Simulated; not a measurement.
Reactions of C2H7InO2, SMILES `C[CH2][In]([OH])[OH]`.

Program: an electronic-structure code. Geometries: PBE0-D4/def2-TZVP. ΔE: electronic, gas phase. CCSD(T)/CBS adds triple-zeta CCSD(T) − MP2 to the extrapolated MP2 energy (def2 sets, frozen cores). This one scheme is used for every species. DFT in def2-TZVPP. B3LYP here is the variant with VWN-RPA as its local correlation; programs differ in this. def2 core potentials past Kr. For In outer-core shells are correlated without core-valence functions, which leaves a few kJ/mol of doubt a bond. One conformer a species, not always the lowest.

```csv
reaction,B3LYP-D4 (kJ/mol),r2SCAN-D4 (kJ/mol),MP2/CBS(def2) (kJ/mol)
`C[CH2][In]([OH])[OH]` + `NC(N)=O` → `CNC(N)=O` + `[CH3][In]([OH])[OH]`,9,9,14
`C[CH2][In]([OH])[OH]` + `OB(F)O[SiH3]` → `[OH][In]([OH])[F]` + `CCB(O)O[SiH3]`,72,71,77
`C[CH2][In]([OH])[OH]` + SiH₄ → `CC[SiH3]` + `[OH][InH][OH]`,-15,-19,-7
`C[CH2][In]([OH])[OH]` + `CB(O)S` → `COB(C)S` + `[CH3][In]([OH])[OH]`,28,31,38
`C[CH2][In]([OH])[OH]` + `O[Si](O)(O)S` → `CCS[Si](O)(O)O` + `[OH][InH][OH]`,18,18,28
```

Give the CCSD(T)/CBS values in the same order. (Estimate.)

The program gave: 12, 74, -10, 34, 25 kJ/mol.

Largest T1 diagnostic: 0.017, for `[OH][In]([OH])[F]`.

Wall-clock times of runs on species here: PBE0-D4/def2-TZVP vibrational analysis (11 runs), 9 s to 4.2 min each. They ran on 2 to 4 threads of AMD EPYC 9B14 or Arm Neoverse V1 (where recorded). Some shared hosts; development build.
